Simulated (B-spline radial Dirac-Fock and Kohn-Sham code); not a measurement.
# Atomic berkelium: differential elastic cross section for electrons at 200 eV

These are calculated numbers from a B-spline atomic structure program; the model is relativistic (Dirac) partial waves in the static field of the Dirac-Fock atom with Furness-McCarthy exchange, without polarisation or absorption potentials. Below a few hundred eV the neglected polarisation potential matters, most of all at small angles.

```
θ (°)  dσ/dΩ (Å²/sr)  Sherman function
    0           37.3             0.000
    1           36.6             0.000
    2           34.7            -0.001
    3           31.6            -0.001
    5           23.8            -0.003
    7           15.8            -0.006
   10           7.06            -0.015
   15           1.64            -0.057
   20           1.01            -0.044
   25           1.10             0.013
   30           1.01             0.064
   40          0.399             0.220
   50          0.109             0.219
   60          0.194            -0.253
   70          0.245            -0.281
   80          0.244            -0.149
   90          0.248             0.034
  100          0.159             0.178
  110         0.0318             0.517
  120         0.0625            -0.154
  130          0.196            -0.135
  140          0.174            -0.138
  150         0.0379            -0.239
  160          0.136             0.032
  170          0.520             0.013
  180          0.749             0.000
```

**Question.** What integrated cross sections go with this distribution?

**Answer.** The total elastic cross section is 5.13 Å², the first transport cross section 2.14 Å² and the second, weighted with (3/2) sin²θ, 2.52 Å². The mean deflection is ⟨1 − cos θ⟩ = 0.418, and 17 % of the collisions scatter beyond 90°.

On this grid of angles the cross section has minima near 20°, 50°, 80°, 110°, 150°, from interference among the few low partial waves with large phase shifts.
